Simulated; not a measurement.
C3H9EuN6⁻, that is Eu(fmdH)3 with one electron more. Charge -1, multiplicity 8. Geometry PBE-D4/def2-SVP, that of the neutral septet.

```xyz
19

Eu   -0.1145    0.0321   -0.1787
N     0.3050    1.9934    1.2759
C     1.6279    1.8568    1.1711
N     2.1132    1.0700    0.2123
H     0.0261    2.5682    2.0756
H     2.3145    2.3784    1.8860
H     3.1306    0.9673    0.2571
N    -2.2266    0.5675   -1.3825
C    -1.6595    0.4546   -2.5836
N    -0.3667    0.1361   -2.6531
H    -3.2242    0.7917   -1.4307
H    -2.2577    0.6211   -3.5158
H    -0.0164    0.0931   -3.6138
N    -0.8838   -1.4059    1.7016
C     0.0545   -2.3164    1.4477
N     0.6924   -2.2662    0.2771
H    -1.2634   -1.4771    2.6495
H     0.3153   -3.0970    2.2074
H     1.4334   -2.9676    0.1968
```

In the def2 sets Eu takes a core potential; there is no spin–orbit coupling. With an open 4f shell the SCF may have ended on a state above the lowest. At PBE-D4/def2-TZVP, PBE0-D4/def2-TZVP the highest occupied level of the charge -1 octet lies above zero (up to 2.79 eV). Its loss leaves the charge 0 septet, which lies 1.22 eV higher (vertical, at PBE-D4/def2-TZVP), but this difference is unsure: the septet is doubtful (at the level of its geometry, ⟨S²⟩ 12.37, where a pure state has 12.00).

(1) Estimate the α-spin orbital energies around the gap (eV) with PBE-D4/def2-TZVP, PBE0-D4/def2-TZVP.

## Answers

(1) 
| orbital | PBE-D4/def2-TZVP | PBE0-D4/def2-TZVP |
| --- | --- | --- |
| HOMO−5 | 2.65 | 1.13 |
| HOMO−4 | 2.71 | 1.15 |
| HOMO−3 | 2.72 | 1.16 |
| HOMO−2 | 2.72 | 1.17 |
| HOMO−1 | 2.75 | 1.20 |
| HOMO | 2.79 | 1.22 |
| LUMO | 3.01 | 3.68 |
| LUMO+1 | 3.27 | 3.96 |
| LUMO+2 | 3.49 | 4.22 |
| LUMO+3 | 3.55 | 4.25 |
| LUMO+4 | 3.83 | 4.87 |
| LUMO+5 | 3.84 | 4.95 |
| β HOMO | -0.50 | -1.54 |
| β LUMO | 3.10 | 3.70 |

Wall-clock times with 19 atoms in the input: PBE-D4/def2-TZVP single point, 24 s; PBE0-D4/def2-TZVP single point, 48 s. They ran on 4 threads of Intel Xeon at 2.7 GHz. Launch command: `dft run in.yaml --threads 4 --pin off --events-out ev --progress --plain --max-ram 6963MiB`. Each time covers all that its run computed. The hosts were shared, so the times are rough. The program was a development build.
